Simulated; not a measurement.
The numbers below are computed, except where a source is named.
Ionisation of neutral californium, [Rn] 5f10 7s2, to Cf+, [Rn] 5f10 7s1, under several functionals. Scalar-relativistic Kohn-Sham, spin-polarised, spherical densities, finite nucleus; open shells are filled with parallel spins first (spin-orbit coupling, left out, can overturn this in heavy ions); a radial shooting solver on a logarithmic mesh with Libxc functionals. Known Delta-SCF values: MS2 meta-GGA 6.199 eV; Wu-Cohen GGA 6.172 eV; exchange-only B88 5.543 eV. What does PBEsol give, and what is its highest occupied eigenvalue?

Answer. 6.244 eV by Delta-SCF; the 5f eigenvalue is -2.893 eV. NIST: 6.282 eV (measured).

Cost: 20 timed runs behind this took 0.42 to 0.75 s of wall time each (median 0.46 s), on one thread (processor not recorded).
